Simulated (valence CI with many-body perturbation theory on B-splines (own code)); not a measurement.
The numbers below are computed, except where a source is named.
## From CI to CI+MBPT in Lv83+

Method: valence CI with perturbative core correlation (CI+MBPT): five valence electrons over a frozen Dirac-Fock core [Ar] 3d10, a basis of 9 s, 9 p, 8 d, 6 f, 3 g, 1 h functions for each j, with the one-electron correlation potential Σ1 (screened to all orders), the two-electron term Σ2, the three-electron term Σ3, Breit, model QED; selected single and double excitations, second order for the rest (own B-spline code, finite nucleus).

No measured spectrum was set against this ion. As an estimate, large intervals hold to a few tenths of a per cent, small ones and those within an open d or f shell to about a per cent. Among the levels kept, up to 620 cm⁻¹ of a level comes from second order outside the variational space, and about a tenth of that is noise between levels of different J, which matters for small intervals. The start configuration was taken from a lighter ion of the sequence.

Each rung adds one term. CI alone is the Dirac-Coulomb CI over the frozen core; QED comes last and gives the full result, which names the levels. Energies are above (4s^2 4p1/2^2 4p3/2) J=3/2 on the same rung, in Ry.

Levels are named by their leading jj configuration (3d3/2^4 stands for four electrons in 3d with j = 3/2), which in mixed levels can hold well under half, so a name can repeat and another be missing. Letters in brackets count levels of one name in rising energy.

```tsv
Level	CI alone	+ Σ1	+ Σ2	+ Σ3	+ Breit	Full
(4s^2 4p1/2^2 4d3/2) J=3/2	23.42	23.38	23.36	23.36	23.36	23.18
(4s^2 4p1/2^2 4d5/2) J=5/2	39.57	39.56	39.49	39.48	39.26	39.11
(4s^2 4p1/2^2 4f5/2) J=5/2	64.20	64.18	64.11	64.08	63.78	63.59
(4s^2 4p1/2^2 4f7/2) J=7/2	69.49	69.49	69.42	69.39	68.94	68.76
(4s^2 4p1/2 4p3/2^2) J=3/2	86.48	86.56	86.63	86.63	85.69	85.69
(4s^2 4p1/2 4p3/2^2) J=5/2	87.16	87.24	87.30	87.31	86.34	86.34
(4s^2 4p1/2 4p3/2^2) J=1/2	88.11	88.19	88.25	88.25	87.31	87.31
(4s 4p1/2^2 4p3/2^2) J=5/2	102.83	102.88	102.93	102.94	102.52	102.05
(4s 4p1/2^2 4p3/2^2) J=1/2	104.95	105.00	105.02	105.02	104.61	104.15
(4s 4p1/2^2 4p3/2^2) J=3/2	105.10	105.15	105.14	105.15	104.70	104.25
(4s^2 4p1/2 4p3/2 4d3/2) J=5/2 [a]	109.70	109.74	109.79	109.80	108.83	108.64
(4s^2 4p1/2 4p3/2 4d3/2) J=3/2 [a]	109.86	109.90	109.94	109.94	108.99	108.80
(4s^2 4p1/2 4p3/2 4d3/2) J=1/2 [a]	109.85	109.89	109.93	109.94	109.00	108.82
(4s^2 4p1/2 4p3/2 4d3/2) J=7/2	110.48	110.51	110.56	110.56	109.57	109.38
(4s^2 4p1/2 4p3/2 4d3/2) J=5/2 [b]	112.62	112.66	112.61	112.61	111.65	111.46
(4s^2 4p1/2 4p3/2 4d3/2) J=3/2 [b]	112.94	112.98	112.91	112.91	111.98	111.77
(4s^2 4p1/2 4p3/2 4d3/2) J=1/2 [b]	113.03	113.07	113.01	113.01	112.08	111.89
(4s^2 4p1/2 4p3/2 4d5/2) J=7/2 [a]	124.69	124.75	124.80	124.81	123.64	123.49
(4s^2 4p1/2 4p3/2 4d5/2) J=9/2	125.50	125.56	125.61	125.61	124.40	124.25
```

(1) How does the ionisation energy move along the ladder, and which term matters most?

## Answers

(1) CI alone 7250.8, + Σ1 7252.6, + Σ2 7253.6, + Σ3 7253.1, + Breit 7245.4, + QED 7243.3 eV. The largest step is Breit, -7.7 eV.

Time and hardware: the run behind this took 3.7 min of wall time on one thread of Intel Xeon 6975P-C (Granite Rapids). The host was shared with other jobs, which can slow a run.
